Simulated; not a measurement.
The numbers below are computed, except where a source is named.
Lv-, 117 electrons, occupied as [Rn] 5f14 6d10 7s2 7p5. Level of theory: scalar-relativistic Kohn-Sham, LDA (Slater exchange, VWN5 correlation), spin-polarised, spherical densities, point nucleus; open shells are filled with parallel spins first (spin-orbit coupling, left out, can overturn this in heavy ions); hard spherical wall at 8 bohr (a radial shooting solver on a logarithmic mesh with Libxc functionals).

Normalised radial functions P(r) = r R(r), r in bohr:

r,7s down,7p down
0.0008083,0.0695,0.0016
0.000941,0.0735,0.0020
0.001104,0.0775,0.0025
0.001286,0.0811,0.0032
0.001509,0.0845,0.0040
0.001756,0.0871,0.0050
0.002061,0.0890,0.0063
0.002399,0.0898,0.0079
0.002816,0.0890,0.0099
0.003278,0.0865,0.0122
0.003847,0.0816,0.0153
0.004478,0.0744,0.0187
0.005255,0.0636,0.0231
0.006118,0.0500,0.0280
0.007179,0.0319,0.0339
0.008358,0.0113,0.0403
0.009808,-0.0135,0.0476
0.01142,-0.0393,0.0549
0.0134,-0.0669,0.0623
0.0156,-0.0914,0.0685
0.01831,-0.1118,0.0728
0.02131,-0.1224,0.0737
0.02501,-0.1201,0.0695
0.02911,-0.1017,0.0592
0.03416,-0.0636,0.0407
0.03977,-0.0111,0.0156
0.04667,0.0545,-0.0171
0.05434,0.1152,-0.0503
0.06376,0.1605,-0.0807
0.07423,0.1689,-0.0973
0.08711,0.1284,-0.0933
0.1014,0.0434,-0.0642
0.119,-0.0752,-0.0091
0.1385,-0.1789,0.0549
0.1626,-0.2302,0.1124
0.1893,-0.1897,0.1340
0.2221,-0.0518,0.1040
0.2586,0.1262,0.0267
0.3034,0.2782,-0.0796
0.3533,0.3086,-0.1619
0.4146,0.1814,-0.1835
0.4826,-0.0538,-0.1218
0.5663,-0.3130,0.0125
0.6593,-0.4516,0.1575
0.7737,-0.4030,0.2649
0.9007,-0.1737,0.2791
1.057,0.1806,0.1880
1.231,0.5156,0.0223
1.444,0.7657,-0.1888
1.681,0.8593,-0.3774
1.973,0.8131,-0.5254
2.297,0.6753,-0.6014
2.695,0.4909,-0.6148
3.138,0.3244,-0.5768
3.682,0.1866,-0.5014
4.286,0.0981,-0.4113
5.03,0.0436,-0.3084
5.856,0.0174,-0.2088
6.872,0.0052,-0.1036
8,0.0000,0.0000

7s down: eigenvalue -14.790 eV, 6 radial nodes at r = 0.00901, 0.0409, 0.108, 0.232, 0.468, 0.977 bohr, <r> = 1.95 bohr, 90 % of the charge inside 2.81 bohr. 7p down: eigenvalue 1.381 eV, 5 radial nodes at r = 0.0431, 0.122, 0.270, 0.559, 1.25 bohr, <r> = 3.21 bohr, 90 % of the charge inside 4.88 bohr.

Timing: the run behind this took 0.67 s (wall time) on one thread (processor not recorded).
